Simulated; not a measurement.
`[NH2][Zn][CH2]C=O` + HCl → `O=CCCl` + `[NH2][ZnH]`  (substitution at a C–Zn bond)

Isolated molecules relaxed with PBE0-D4/def2-TZVP; ΔE leaves out vibrations. CBS: MP2 limit from def2 TZ/QZ plus the TZ coupled-cluster correction, frozen cores. This one scheme is used for every species. DFT in def2-TZVPP. Scalar relativity is left out up to krypton. One conformer a species, not always the lowest.

```tsv
level	ΔE (kJ/mol)	difference from CCSD(T)/CBS
PBE-D4	74.7	-2.7
r2SCAN-D4	76.9	-0.5
PBE0-D4	75.0	-2.4
ωB97X-V	68.6	-8.8
ωB97M-V	70.6	-6.8
PBE0	74.4	-3.0
SCS-MP2/def2-TZVPP	75.8	-1.6
CCSD/def2-TZVPP	75.6	-1.8
HF/def2-QZVPP	62.0	-15.4
CCSD/CBS(def2)	75.8	-1.6
CCSD(T)/CBS	77.4	0
```

Largest T1 diagnostic among the species: 0.016.

In def2-TZVPP, CCSD(T) changes the Hartree–Fock value by +15.8 kJ/mol (the triples alone add +1.6 kJ/mol) and MP2 by +22.5 kJ/mol.

Wall times of runs on species here (2 to 7 atoms): CCSD(T)/def2-QZVPP single point, 0.95 s; PBE0-D4/def2-TZVP vibrational analysis (3 runs), 1.5 to 60 s each. They ran on 2 threads of Arm Neoverse V2 (where recorded). Some hosts were shared, and the program was a development build.
